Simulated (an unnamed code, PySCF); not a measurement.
Mean bond length (Å) of eight compounds of closed-shell metals: PBE-D3(BJ) beside ωB97X-D3(BJ), computed with the unnamed code and PySCF for isolated molecules in the bases named; differences from unrounded values. The eight are the first of their class met in an unordered collection, after screening for sound electronic states; none was chosen by its value. Each level has its own optimised geometry.

```tsv
molecule	basis	ωB97X-D3(BJ)	PBE-D3(BJ)	difference
Al(F)(Me)2(SH2) (C2H8AlFS), SMILES S.[CH3][Al]([CH3])[F] (of its parts, which are bonded in the computed structure), neutral, multiplicity 1	def2-SVP	1.458	1.472	0.013
Ga(H)(Cl)(Et) (C2H6ClGa), SMILES [Cl][GaH][CH2]C	def2-SVP	1.414	1.425	0.011
Ga(H)2(Me)(OH2) (CH7GaO), SMILES O.[CH3][GaH2] (of its parts, which are bonded in the computed structure), neutral, multiplicity 1	def2-SVP	1.398	1.410	0.012
Al(F)2(OH)(AsH3) (AlAsF2H4O), SMILES [AsH3].[OH][Al]([F])[F] (of its parts, which are bonded in the computed structure), neutral, multiplicity 1	def2-SVP	1.632	1.654	0.022
C₂H₆AlClO, SMILES CC[O][AlH][Cl]	def2-SVP	1.380	1.390	0.010
Ga(F)(Me)(vinyl) (C3H6FGa), SMILES C=[CH][Ga]([CH3])[F]	def2-SVP	1.360	1.369	0.010
Al(Me)2(SiH3) (C2H9AlSi), SMILES [CH3][Al]([CH3])[SiH3]	def2-SVP	1.458	1.468	0.011
Al(H)2(Me)(AsH3) (CH8AlAs), SMILES [AsH3].[CH3][AlH2] (of its parts, which are bonded in the computed structure), neutral, multiplicity 1	def2-SVP	1.563	1.578	0.016
```

PBE-D3(BJ) lies below ωB97X-D3(BJ) in 0 and above it in 8 of the eight; the mean signed difference is 0.013 and the largest 0.022 Å.
